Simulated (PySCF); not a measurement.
TiCpCl3, C5H5Cl3Ti (singlet state).
Cartesian coordinates in Å at the PBE0-D3(BJ)/def2-SVP level; atoms count from 1:
```xyz
14
C5H5Cl3Ti angstrom
Ti     0.0626   -0.0021   -1.2138
C     -1.2409   -0.0893    0.7142
C     -0.4953    1.1138    0.7712
C      0.8741    0.7746    0.8362
C      0.9763   -0.6415    0.8463
C     -0.3290   -1.1734    0.7794
H     -2.3204   -0.1688    0.5905
H     -0.9014    2.1207    0.7026
H      1.7097    1.4733    0.8206
H      1.9036   -1.2118    0.8415
H     -0.5885   -2.2282    0.7182
Cl     2.1203   -0.0042   -1.9950
Cl    -0.8927    1.7208   -2.1882
Cl    -0.8978   -1.7277   -2.1806
```

Level of theory: TDDFT wB97X-D/def2-SVPD, vertical, gas phase, core orbitals frozen in the response in PySCF.

Frontier orbitals with the atoms that hold most of them (Löwdin shares over 4%, at most four atoms):

```tsv
orbital	ε (eV)	atoms
HOMO-3	-11.44	Cl12 22%, Cl13 22%, Cl14 21%, Ti1 9%
HOMO-2	-10.54	Cl13 33%, Cl14 33%, Cl12 32%
HOMO-1	-9.75	Cl12 26%, C2 16%, Cl14 13%, C4 13%
HOMO	-9.72	Cl13 25%, Cl14 16%, C3 15%, C6 13%
LUMO	-1.32	Ti1 71%, Cl12 8%, Cl14 8%, Cl13 4%
LUMO+1	-1.31	Ti1 71%, Cl13 10%, Cl14 6%, Cl12 6%
LUMO+2	-1.07	Ti1 77%, Cl12 6%, Cl13 6%, Cl14 6%
```

How does S1 compare with the orbital gap of 8.40 eV?

S1 is at 3.43 eV (f = 0.0001), 4.98 eV below the gap, made of HOMO→LUMO/LUMO+1 (≥47%), HOMO-1→LUMO/LUMO+1 (≥41%). 

For S1 the Löwdin share of titanium is at most 14% in HOMO and 71% in LUMO+1 (ligand-to-metal charge transfer by this measure).

Next come S2 at 3.57 eV (f 0.0086), HOMO→LUMO/LUMO+1 (≥80%); S3 at 3.60 eV (f 0.0067), HOMO-1→LUMO/LUMO+1 (≥55%), HOMO→LUMO/LUMO+1 (≥38%); S4 at 3.61 eV (f 0.0056), HOMO-1→LUMO/LUMO+1 (≥80%); S5 at 3.73 eV (f 0.014), HOMO→LUMO+2 (92%).

Orbitals of the list HOMO-3 to LUMO+2 that lie within 0.01 eV of each other are written together with a slash and their weights summed (≥ marks a lower bound); for degenerate orbitals outside that list single weights are arbitrary.

Löwdin shares depend on the basis, the more so with diffuse functions.

Run time: the TDDFT wB97X-D/def2-SVPD run behind this (14 atoms in its input) took 3.6 min on one thread of AMD EPYC, with a peak memory of 1.5 GiB. The host was shared with other jobs, which can slow a run.
